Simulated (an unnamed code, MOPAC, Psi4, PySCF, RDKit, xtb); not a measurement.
Dimer: H2O (SMILES O) (first 3 atoms) with CHF3 (SMILES FC(F)F); geometry from B3LYP-D3(BJ)/def2-TZVP, rigid monomers moved along the line of their centres of mass till O1···H8 is 3.93 Å.
(charge 0, multiplicity 1):
```
atom    x (Å)    y (Å)    z (Å)
----  -------  -------  -------
O      0.2083  -0.0571   0.0333
H      0.3308   0.7735  -0.4386
H      0.6940  -0.7178  -0.4716
F      0.6354   1.1283   5.4159
C      0.2439  -0.1020   5.0384
F     -0.8794  -0.4057   5.7103
F      1.1992  -0.9736   5.4087
H      0.0837  -0.1409   3.9619
```

```json
[
 {"level": "UFF", "interaction energy (kcal/mol)": "-0.10", "minus MP2/CBS(aug-cc-pVDZ, aug-cc-pVTZ) + ΔCCSD(T)/aug-cc-pVDZ": "0.96", "cost": "-"},
 {"level": "GFN-FF", "interaction energy (kcal/mol)": "-0.97", "minus MP2/CBS(aug-cc-pVDZ, aug-cc-pVTZ) + ΔCCSD(T)/aug-cc-pVDZ": "0.08", "cost": "-"},
 {"level": "AM1", "interaction energy (kcal/mol)": "-0.79", "minus MP2/CBS(aug-cc-pVDZ, aug-cc-pVTZ) + ΔCCSD(T)/aug-cc-pVDZ": "0.27", "cost": "-"},
 {"level": "PM3", "interaction energy (kcal/mol)": "-0.71", "minus MP2/CBS(aug-cc-pVDZ, aug-cc-pVTZ) + ΔCCSD(T)/aug-cc-pVDZ": "0.35", "cost": "-"},
 {"level": "PM6", "interaction energy (kcal/mol)": "-0.86", "minus MP2/CBS(aug-cc-pVDZ, aug-cc-pVTZ) + ΔCCSD(T)/aug-cc-pVDZ": "0.20", "cost": "-"},
 {"level": "GFN1-xTB", "interaction energy (kcal/mol)": "-0.98", "minus MP2/CBS(aug-cc-pVDZ, aug-cc-pVTZ) + ΔCCSD(T)/aug-cc-pVDZ": "0.08", "cost": "-"},
 {"level": "HF/STO-3G (no counterpoise)", "interaction energy (kcal/mol)": "-0.56", "minus MP2/CBS(aug-cc-pVDZ, aug-cc-pVTZ) + ΔCCSD(T)/aug-cc-pVDZ": "0.50", "cost": "-"},
 {"level": "BP86/6-31G* (no counterpoise)", "interaction energy (kcal/mol)": "-0.90", "minus MP2/CBS(aug-cc-pVDZ, aug-cc-pVTZ) + ΔCCSD(T)/aug-cc-pVDZ": "0.16", "cost": "-"},
 {"level": "B3LYP/6-31G*", "interaction energy (kcal/mol)": "-0.91", "minus MP2/CBS(aug-cc-pVDZ, aug-cc-pVTZ) + ΔCCSD(T)/aug-cc-pVDZ": "0.15", "cost": "-"},
 {"level": "B3LYP/6-31G* (no counterpoise)", "interaction energy (kcal/mol)": "-1.00", "minus MP2/CBS(aug-cc-pVDZ, aug-cc-pVTZ) + ΔCCSD(T)/aug-cc-pVDZ": "0.06", "cost": "-"},
 {"level": "PBE0/def2-TZVPPD", "interaction energy (kcal/mol)": "-1.00", "minus MP2/CBS(aug-cc-pVDZ, aug-cc-pVTZ) + ΔCCSD(T)/aug-cc-pVDZ": "0.06", "cost": "×1"},
 {"level": "M06-2X/6-31G* (no counterpoise)", "interaction energy (kcal/mol)": "-1.14", "minus MP2/CBS(aug-cc-pVDZ, aug-cc-pVTZ) + ΔCCSD(T)/aug-cc-pVDZ": "-0.08", "cost": "-"},
 {"level": "wB97X-V/def2-TZVPPD", "interaction energy (kcal/mol)": "-1.06", "minus MP2/CBS(aug-cc-pVDZ, aug-cc-pVTZ) + ΔCCSD(T)/aug-cc-pVDZ": "0.00", "cost": "×3"},
 {"level": "MP2/aug-cc-pVDZ", "interaction energy (kcal/mol)": "-1.04", "minus MP2/CBS(aug-cc-pVDZ, aug-cc-pVTZ) + ΔCCSD(T)/aug-cc-pVDZ": "0.02", "cost": "-"},
 {"level": "MP2/aug-cc-pVTZ", "interaction energy (kcal/mol)": "-1.05", "minus MP2/CBS(aug-cc-pVDZ, aug-cc-pVTZ) + ΔCCSD(T)/aug-cc-pVDZ": "0.01", "cost": "×1"},
 {"level": "MP2/CBS(aug-cc-pVDZ, aug-cc-pVTZ)", "interaction energy (kcal/mol)": "-1.06", "minus MP2/CBS(aug-cc-pVDZ, aug-cc-pVTZ) + ΔCCSD(T)/aug-cc-pVDZ": "0.00", "cost": "-"},
 {"level": "SCS-MP2/aug-cc-pVTZ", "interaction energy (kcal/mol)": "-1.04", "minus MP2/CBS(aug-cc-pVDZ, aug-cc-pVTZ) + ΔCCSD(T)/aug-cc-pVDZ": "0.02", "cost": "-"},
 {"level": "CCSD(T)/aug-cc-pVDZ", "interaction energy (kcal/mol)": "-1.04", "minus MP2/CBS(aug-cc-pVDZ, aug-cc-pVTZ) + ΔCCSD(T)/aug-cc-pVDZ": "0.02", "cost": "×10"},
 {"level": "MP2/CBS(aug-cc-pVDZ, aug-cc-pVTZ) + ΔCCSD(T)/aug-cc-pVDZ", "interaction energy (kcal/mol)": "-1.06", "minus MP2/CBS(aug-cc-pVDZ, aug-cc-pVTZ) + ΔCCSD(T)/aug-cc-pVDZ": "0.00", "cost": "×20"},
 {"level": "SAPT0/jun-cc-pV(D+d)Z", "interaction energy (kcal/mol)": "-1.37", "minus MP2/CBS(aug-cc-pVDZ, aug-cc-pVTZ) + ΔCCSD(T)/aug-cc-pVDZ": "-0.31", "cost": "-"}
]
```

 The comparison column counts from a level with limits of its own.

The rows run from -1.37 (SAPT0/jun-cc-pV(D+d)Z) to -0.10 kcal/mol (UFF). From aug-cc-pVDZ to aug-cc-pVTZ MP2 changes by -0.01.

Counterpoise-corrected where a basis set is named; no monomer relaxation. Rows marked so take none. RDKit's UFF carries no charges.

Cores are frozen in the correlated methods. CBS: X⁻³ extrapolation of the correlation energy, Hartree–Fock from the larger set. Rows in 6-31G*, STO-3G carry no dispersion term and start afresh at each structure (6-31G* with six Cartesian d functions). The state that AM1, PM3, PM6 reach isn't checked.

Run with the unnamed code (Gaussian basis) for Hartree–Fock, density functionals and correlated methods; MOPAC for AM1, PM3, PM6 (differences of heats of formation); Psi4 for SAPT; PySCF for 6-31G* rows, STO-3G rows; RDKit for the force fields; xtb for the GFN methods.

Costs are rough ratios of core time to PBE/def2-TZVPPD (about 7 s over the structures, on one shared machine); a dash marks a level with no comparable run of its own.

The unnamed code is a quantum-chemistry and plane-wave program.
